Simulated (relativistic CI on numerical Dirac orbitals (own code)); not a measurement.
**Charge states of curium**

These numbers are calculated, not measured: Dirac-Coulomb-Breit CI, separate exchange-only KLI orbitals for each configuration, model QED, valence Slater integrals scaled by 0.9 (own radial code, finite nucleus).

Each species is treated in one configuration, given outside its closed core. Radial values are for the open shell of highest l, unscaled and averaged over j; ζ includes the Breit term. Labels give the leading LS character, summed over repeated terms.

```csv
Ion,Configuration,Its lowest level,LS weight (%),Next level,E (cm⁻¹),ζ (cm⁻¹),⟨r⟩ (bohr),⟨r²⟩ (bohr²)
Cm⁺,5f7.7s2,8S°_7/2,83,J = 7/2 (mixed),20320,2888,1.229,1.856
Cm²⁺,5f8,7F_6,80,7F_5,3720.4,2676,1.277,2.019
Cm³⁺,5f7,8S°_7/2,84,J = 7/2 (mixed),20946,2876,1.208,1.763
Cm⁴⁺,5f6,J = 0 (mixed),48,7F_1,3130.9,3085,1.156,1.589
Cm⁵⁺,5f5,6H°_5/2,66,6H°_7/2,4815.2,3302,1.113,1.459
Cm⁶⁺,5f4,5I_4,79,5I_5,6906,3524,1.077,1.356
Cm¹¹⁺,4f14.5d10.5f3.6s2.6p2,J = 9/2 (mixed),39,J = 11/2 (mixed),13715,3848,0.9892,1.123
Cm¹²⁺,4f14.5d10.5f2.6s2.6p2,J = 4 (mixed),38,J = 2 (mixed),8653.9,4091,0.9672,1.071
Cm¹³⁺,4f14.5d10.5f.6s2.6p2,J = 5/2 (mixed),37,J = 7/2 (mixed),19210,4338,0.9467,1.024
Cm¹⁴⁺,4f14.5d10.5f.6s2.6p,3G_3,71,3F_2,9783.9,4374,0.9359,0.9993
Cm¹⁵⁺,4f14.5d10.5f.6s2,2F°_5/2,100,2F°_7/2,15511,4414,0.9252,0.9751
Cm¹⁶⁺,4f14.5d10.6s2,1S_0,100,,,,,
Cm¹⁷⁺,4f14.5d10.6s,2S_1/2,100,,,,1.135,1.428
Cm¹⁸⁺,4f14.5d10,1S_0,100,,,,,
Cm¹⁹⁺,4f14.5d9,2D_5/2,100,2D_3/2,100600,40180,0.7479,0.6287
Cm²⁰⁺,4f14.5d8,3F_4,88,J = 2 (mixed),15776,41200,0.7407,0.6165
Cm²¹⁺,4f14.5d7,4F_9/2,60,J = 3/2 (mixed),22281,42220,0.7337,0.6047
Cm²²⁺,4f14.5d6,J = 4 (mixed),40,J = 2 (mixed),13791,43250,0.7269,0.5935
Cm²³⁺,4f14.5d5,J = 5/2 (mixed),27,J = 5/2 (mixed),84411,44290,0.7202,0.5826
Cm²⁴⁺,4f14.5d4,3P_0,59,5D_1,94802,45330,0.7138,0.5721
Cm²⁵⁺,4f14.5d3,J = 3/2 (mixed),46,4F_5/2,98718,46390,0.7074,0.562
Cm²⁶⁺,4f14.5d2,3F_2,74,3P_0,40707,47450,0.7013,0.5522
Cm²⁷⁺,4f14.5d,2D_3/2,100,2D_5/2,121550,48510,0.6952,0.5427
Cm²⁸⁺,4f14,1S_0,100,,,,,
```

With one configuration, terms of near-neutral atoms and ions can be 10 to 25 % off, and close levels can change places.

At low charge ζ of a weakly bound d or f electron comes out too small.

Timing: 24 timed runs behind this needed 0.08 to 0.28 s of wall time each (median 0.11 s), on one thread (processor not recorded).
